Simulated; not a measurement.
Mean bond length (Å) of eight silicon and germanium compounds: PBE-D3(BJ) beside PBE0-D3(BJ), computed with an electronic-structure code for isolated molecules in the bases named; differences from unrounded values. The eight are the first of their class met in an unordered collection, after screening for sound electronic states; none was chosen by its value. Each level has its own optimised geometry.

```
molecule                                             basis  PBE0-D3(BJ)  PBE-D3(BJ)  difference
------------------------------------------------  --------  -----------  ----------  ----------
Cl2H3NOSi, SMILES N[Si](O)(Cl)Cl                  def2-SVP        1.492       1.506       0.014
CH4O4Si, SMILES O=C(O)[SiH](O)O                   def2-SVP        1.350       1.364       0.014
Cl2H5NSi2, SMILES Cl[SiH2]N[SiH2]Cl               def2-SVP        1.618         [?]         [?]
CH₁₀N₂Si₃, SMILES N[Si@H]1[SiH2][Si@@H](C)N1      def2-SVP        1.511       1.522       0.011
C₃H₅ClSi, SMILES C=C=C[SiH2]Cl                    def2-SVP        1.424         [?]         [?]
CH₄Cl₂OSi₂, SMILES Cl[Si]1(Cl)CO[SiH2]1           def2-SVP        1.670       1.684       0.014
H8N2Si2, SMILES N[SiH2][SiH2]N                    def2-SVP        1.445       1.457       0.012
C2H9FSi3, SMILES F[Si@@H]1C[C@@H]([SiH3])[SiH2]1  def2-SVP        1.568         [?]         [?]
```

### Question
Some entries are withheld; supply them. (The exact figures need the calculation; the answer reports its results.)

### Answer

- C2H9FSi3, SMILES F[Si@@H]1C[C@@H]([SiH3])[SiH2]1, PBE-D3(BJ): 1.579
- C2H9FSi3, SMILES F[Si@@H]1C[C@@H]([SiH3])[SiH2]1, difference: 0.011
- C₃H₅ClSi, SMILES C=C=C[SiH2]Cl, PBE-D3(BJ): 1.434
- C₃H₅ClSi, SMILES C=C=C[SiH2]Cl, difference: 0.010
- Cl2H5NSi2, SMILES Cl[SiH2]N[SiH2]Cl, PBE-D3(BJ): 1.631
- Cl2H5NSi2, SMILES Cl[SiH2]N[SiH2]Cl, difference: 0.012

PBE-D3(BJ) lies below PBE0-D3(BJ) in 0 and above it in 8 of the eight; the mean signed difference is 0.012 and the largest 0.014 Å.
